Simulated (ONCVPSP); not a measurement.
## S: ONCV pseudisation with PBEsol, scalar-relativistic reference atom.

S (Z = 16), optimised norm-conserving Vanderbilt (ONCV), made with ONCVPSP 4.0.1 (PBEsol, scalar-relativistic). Core [Ne], reference 3s2 3p2 (charge +2). Waves: 3s: rc 1.05 bohr, ncon 4, nbas 8, qcut 6.9 1/bohr, 2 projectors, debl 0.9 Ha; 3p: rc 1.15 bohr, ncon 5, nbas 8, qcut 7.9 1/bohr, 1 projector; d scattering state at 0.23 Ha: rc 0.95 bohr, ncon 4, nbas 8, qcut 11.3 1/bohr, 2 projectors, debl 3.3 Ha. Local part: polynomial inside 0.80 bohr (lpopt 5, dvloc0 0 Ha). Core correction: Teter function, fcfact 3.5, rcfact 1.1.

All-electron outer shells of the reference configuration (PBEsol, scalar-relativistic, ld1.x):

```csv
shell,level (eV),outermost node (bohr),outermost maximum (bohr)
2s,-236.94,0.13,0.39
2p,-182.09,–,0.33
3s,-39.32,0.60,1.37
3p,-27.94,0.57,1.50
```

Q: Does the generator finish with these settings?

A: No. ONCVPSP 4.0.1 stopped with "optimize: ERROR ps0norm > uunorm, code will stop": the continuity conditions at rc already need more norm inside rc than the all-electron wave has, so norm conservation cannot be met. It happened in the s channel.

Run time: the ONCVPSP run behind this lasted 0.3 s of wall time on one thread (processor not recorded).
